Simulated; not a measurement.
H₂Al₂F₄O₂, singlet, geometry from GFN2-xTB (such geometries of metal compounds can be far from the true shape); CCSD(T)/6-31G.

Input for the program:
Input:
```yaml
crystal:
  periodic: [false, false, false]
  atoms:
    - {symbol: Al, position_ang: [1.32132977, 0.15155111, -0.00433583]}
    - {symbol: Al, position_ang: [-1.32132977, -0.15155111, 0.00433583]}
    - {symbol: O, position_ang: [-0.13922534, 1.21389574, 0.00107476]}
    - {symbol: H, position_ang: [-0.24817498, 2.16381979, 0.00191581]}
    - {symbol: F, position_ang: [2.10252765, 0.23987799, 1.43125688]}
    - {symbol: F, position_ang: [2.09292364, 0.24132309, -1.44502389]}
    - {symbol: O, position_ang: [0.13922534, -1.21389574, -0.00107476]}
    - {symbol: H, position_ang: [0.24817498, -2.16381979, -0.00191581]}
    - {symbol: F, position_ang: [-2.09292364, -0.24132309, 1.44502389]}
    - {symbol: F, position_ang: [-2.10252765, -0.23987799, -1.43125688]}
basis:
  gaussian:
    orbitals: 6-31G
    fitting: {mean_field: cc-pVTZ-JKFIT, correlation: cc-pVTZ-RIFIT}
magnetization: {spin_polarized: false}
correlation: {method: ccsd_t}
```

It wrote (shortened):

```
Functional definition: HF
776 factors; integrals over basis functions are off by at most 4.3e-3 eV
790 factors; integrals over basis functions are off by at most 5.4e-2 eV
mean field evaluation 1: about -28098.2363 eV, gradient 6.0e1 eV
mean field evaluation 2: about -28102.5339 eV, gradient 3.5e1 eV
mean field evaluation 4: about -28104.2687 eV, gradient 4.9e-1 eV
mean field evaluation 8: about -28098.2369 eV, gradient 6.0e1 eV
mean field -28104.26972335 eV, -1032.8128625748 hartree, gradient 9.1e-7 eV, S^2 0.000000; 0 other end points of the search recorded, 0 dependent functions left out
16 core orbitals not correlated
reference -28104.26972335 eV, -1032.8128625748 hartree; 24, 24 occupied and 44, 44 virtual orbitals, 790 factors
second order -21.71746901 eV of doubles, -0.00000000 eV of singles
cycle   1  -21.07085620 eV  change    6.5e-1 eV  update   1.2e-1
cycle   2  -21.61561318 eV  change   -5.4e-1 eV  update   3.3e-2
cycle   3  -21.77535679 eV  change   -1.6e-1 eV  update   1.7e-2
cycle   4  -21.77675448 eV  change   -1.4e-3 eV  update   2.5e-3
cycle   5  -21.77341976 eV  change    3.3e-3 eV  update   8.6e-4
cycle   6  -21.77337027 eV  change    4.9e-5 eV  update   2.3e-4
cycle   7  -21.77335432 eV  change    1.6e-5 eV  update   7.7e-5
cycle   8  -21.77328894 eV  change    6.5e-5 eV  update   2.4e-5
cycle   9  -21.77327137 eV  change    1.8e-5 eV  update   7.8e-6
perturbative correction -0.26351453 eV, -0.0096839804 hartree
Total energy: -28126.30650925 eV, -1033.6226995197 hartree
```
